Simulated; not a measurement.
The gold ion Au2+, configuration [Xe] 4f14 5d7 6p2 (not the ground configuration).

Calculated with a radial shooting solver on a logarithmic mesh with Libxc functionals: scalar-relativistic Kohn-Sham, LDA (Slater exchange, Perdew-Zunger correlation), spin-unpolarised, spherical densities, point nucleus.

Energy parts (eV):
total: -516992.18
kinetic: 578468.47
electron-nucleus: -1284367.52
Hartree: 198444.91
exchange-correlation: -9538.05

Orbitals (lengths in bohr, moments of r in powers of bohr; r(max) is where P^2 peaks; r(90%) holds 90 % of the orbital's charge):
orbital  occ.  eigenvalue (eV)  r(90%)      <r>   r(max)
1s          2        -80756.64  0.0308  0.01687  0.01042
2s          2        -14277.24   0.111  0.07115  0.06020
2p          6        -12350.60   0.105  0.06426  0.04982
3s          2        -3394.690   0.270   0.1840   0.1697
3p          6        -2836.025   0.277   0.1852   0.1691
3d         10        -2238.692   0.260   0.1677   0.1376
4s          2        -761.9624   0.584   0.4072   0.3827
4p          6        -578.7331   0.629   0.4338   0.4029
4d         10        -358.8412   0.684   0.4586   0.4104
4f         14        -114.5037   0.800   0.4979   0.3748
5s          2        -141.0823    1.31   0.9204   0.8455
5p          6         -91.7171    1.53    1.056   0.9474
5d          7         -35.9351    2.14    1.415    1.174
5f          0          -5.4276    7.48    4.847    4.112
6s          0         -27.8509    3.28    2.282    2.040
6p          2         -18.3141    4.10    2.838    2.516

The highest occupied level is 6p at -18.314 eV. The configuration is held as typed, so some empty levels lie below it. Summed over all electrons, <r^2> = 52.70 bohr^2, which gives a Langevin (diamagnetic) susceptibility term of -41.7 x 10^-6 cm^3/mol.

Time and hardware: the calculation behind this took 0.24 s of wall time on one thread of Arm Neoverse N1. The host was shared with other jobs.
